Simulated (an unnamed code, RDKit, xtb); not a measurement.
Molecule: C3H7F (charge 0, singlet). SMILES: CCCF

Atoms: C1, C2, C3, F4, H5, H6, H7, H8, H9, H10, H11. Bonds: C1-C2, C1-H5, C1-H6, C1-H7, C2-C3, C2-H8, C2-H9, C3-F4, C3-H10, C3-H11.

Optimised bond lengths (Å) and angles (degrees) at several levels: GFN-FF with xtb; MMFF94 with RDKit; UFF with RDKit; GFN1-xTB with xtb; GFN2-xTB with xtb; B3LYP-D3(BJ)/def2-TZVP with the unnamed code.

```
coordinate  GFN-FF  MMFF94    UFF  GFN1-xTB  GFN2-xTB  B3LYP-D3(BJ)/def2-TZVP
----------  ------  ------  -----  --------  --------  ----------------------
C1-C2        1.515   1.520  1.527     1.528     1.524                   1.526
C1-H5        1.091   1.095  1.111     1.090     1.087                   1.090
C1-H6        1.091   1.095  1.111     1.091     1.088                   1.093
C1-H7        1.092   1.095  1.110     1.090     1.087                   1.091
C2-C3        1.522   1.518  1.527     1.521     1.522                   1.512
C2-H9        1.098   1.095  1.111     1.094     1.091                   1.095
C3-F4        1.333   1.359  1.384     1.372     1.375                   1.401
C3-H10       1.097   1.094  1.111     1.097     1.095                   1.094
C2-C1-H5     110.7   111.1  110.5     110.1     110.1                   110.8
C2-C1-H6     111.2   111.0  110.3     110.6     110.6                   111.0
```
